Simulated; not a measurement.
Reactions of `CC(=N)CI`.

Program: an electronic-structure code. Geometries: PBE0-D4/def2-TZVP. ΔE: electronic, gas phase. CCSD(T)/CBS is the MP2 limit (def2-TZVPP, def2-QZVPP) plus CCSD(T) − MP2 in def2-TZVPP, frozen cores. This one scheme is used for every species. Functionals use def2-TZVPP. def2 core potentials past Kr. For Br, I outer-core shells are correlated without core-valence functions, which leaves a few kJ/mol of doubt a bond. Scalar relativity is left out up to krypton. One conformer a species, not always the lowest.

```tsv
reaction	MP2/CBS(def2) (kcal/mol)	ωB97X-V (kcal/mol)
`CC(=N)CI` + `C#N` → `CC(=N)C#N` + `CI`	0.6	-1.6
`CC(=N)CI` + HBr → `BrCI` + `CC=N`	13.6	13.0
`CC(=N)CI` + CH₃OH → `COCI` + `CC=N`	13.3	10.0
`CC(=N)CI` + SiH₄ → `CC(=N)C[SiH3]` + HI	-7.5	-10.0
`CC(=N)CI` + H–F → `CC(=N)F` + `CI`	6.9	-1.1
```

**Question.** Give the CCSD(T)/CBS values in the same order. (An estimate is asked.)

**Answer.** Computed: 0.0, 13.3, 11.7, -8.2, 4.3 kcal/mol.

Largest T1 diagnostic: 0.014, for `C#N`.

Wall-clock times of runs on species here: PBE0-D4/def2-TZVP vibrational analysis (13 runs), 1.2 s to 3.2 min each. They ran on 2 to 4 threads of various AMD EPYC and Arm Neoverse processors (where recorded). Some shared hosts; development build.
